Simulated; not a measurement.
Values are calculated unless marked as measured or tabulated.
Th20+, 70 electrons, occupied as [Xe] 4f14 5d2. Code: a radial shooting solver on a logarithmic mesh with Libxc functionals. Model: scalar-relativistic Kohn-Sham, PBE, spin-polarised, spherical densities, finite nucleus; open shells are filled with parallel spins first (spin-orbit coupling, left out, can overturn this in heavy ions); Fermi nuclear charge, rms radius 5.7848 fm.

Unscreened Slater integrals over Kohn-Sham orbitals (eV). They are taken over the spin-up orbitals.

\begin{tabular}{lr}
integral & value \\ \hline
F0(5d,5d) & 29.991 \\
F2(5d,5d) & 16.047 \\
F4(5d,5d) & 11.092 \\
F0(5d,5p) & 31.428 \\
F2(5d,5p) & 16.705 \\
G1(5d,5p) & 20.948 \\
G3(5d,5p) & 13.362 \\
F0(5d,5s) & 32.575 \\
G2(5d,5s) & 15.177 \\
F0(5d,4f) & 37.418 \\
F2(5d,4f) & 11.060 \\
F4(5d,4f) & 5.5741 \\
G1(5d,4f) & 3.2658 \\
G3(5d,4f) & 3.4601 \\
G5(5d,4f) & 2.9052 \\
F0(5p,5p) & 33.190 \\
F2(5p,5p) & 18.001 \\
F0(5p,5s) & 34.636 \\
G1(5p,5s) & 23.212 \\
F0(5p,4f) & 40.554 \\
F2(5p,4f) & 13.168 \\
G2(5p,4f) & 4.1710 \\
G4(5p,4f) & 3.8419 \\
F0(5s,5s) & 36.395 \\
F0(5s,4f) & 43.683 \\
G3(5s,4f) & 5.2002 \\
F0(4f,4f) & 67.798 \\
F2(4f,4f) & 34.968 \\
F4(4f,4f) & 22.578 \\
F6(4f,4f) & 16.440 \\
\end{tabular}

Derived for the open shells (J is the average intra-shell exchange parameter used in DFT+U). 5d: Racah B = F2/49 - 5 F4/441 = 0.2017 eV, C = 35 F4/441 = 0.8803 eV, C/B = 4.36, F4/F2 = 0.691, J = (F2 + F4)/14 = 1.938 eV.

Timing: the calculation behind this took 0.28 s on one thread (processor not recorded).
